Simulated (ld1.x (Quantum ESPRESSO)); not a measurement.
# Cutoff test, promethium (Pm), TM

Pm, norm-conserving Troullier–Martins (Kleinman–Bylander form), made with ld1.x (Quantum ESPRESSO) 7.5 (PBEsol, scalar-relativistic). Core [Kr] 4d10, reference 4f5 5s2 5p6 5d0 6s1.5 6p0 (charge +0.5). Waves: 5p (bound): rc 1.95 bohr; 5d (bound, empty): rc 3.25 bohr; 4f (bound): rc 1.20 bohr; 5s (bound): rc 1.55 bohr. Local part: the s channel. Core correction: Bessel-smoothed model core inside 1.00 bohr.

Occupied shells without a wave of their own: 6s. They enter only through the test configuration that unscreens the potential, and ld1.x also counts them in the model core charge.

The pseudo-atom Hamiltonian at the reference potential is diagonalised in spherical Bessel functions j_l(qr) that vanish at 20 bohr, with q² up to the cutoff. All-electron valence levels (Ry): 5p -1.8800, 6p -0.2319, 5d -0.3257, 4f -0.3715, 5s -3.2927, 6s -0.4316.

Problem. How do the lowest levels (Ry) of each channel move with the cutoff, and are there ghosts?

Solution.

| cutoff (Ry) | p #1 | p #2 | d #1 | f #1 | s #1 | s #2 | s #3 | Σ f·Δε (mRy) |
| --- | --- | --- | --- | --- | --- | --- | --- | --- |
| 8 | -1.8236 | -0.2258 | -0.3040 | 0.0119 | -2.8173 | -0.3759 | -0.0776 | 3296.0 |
| 25 | -1.8765 | -0.2321 | -0.3257 | 0.0118 | -3.2629 | -0.4325 | -0.0902 | 2002.4 |
| 50 | -1.8797 | -0.2327 | -0.3257 | 0.0118 | -3.2883 | -0.4350 | -0.0908 | 1928.1 |
| 100 | -1.8800 | -0.2327 | -0.3257 | 0.0115 | -3.2925 | -0.4357 | -0.0909 | 1915.6 |
| 180 | -1.8800 | -0.2327 | -0.3257 | -0.3399 | -3.2927 | -0.4357 | -0.0909 | 157.6 |
| 400 | -1.8800 | -0.2327 | -0.3257 | -0.3715 | -3.2927 | -0.4357 | -0.0909 | 0.0 |

Result: no extra level below or beside the all-electron valence levels (p, d, f, s tested); 10 mRy is reached at 230 Ry and 1 mRy at over 300 Ry.

ld1.x takes every shell without a wave as core, so the model core holds the 6s electrons as well and exchange and correlation see them twice. This cancels in the reference configuration, but the file is broken for other ones, and its errors say nothing about a proper core correction. Its largest configuration-test error is -572 meV.

Time and hardware: the calculation behind this took 3.4 s of wall time on one thread (processor not recorded).
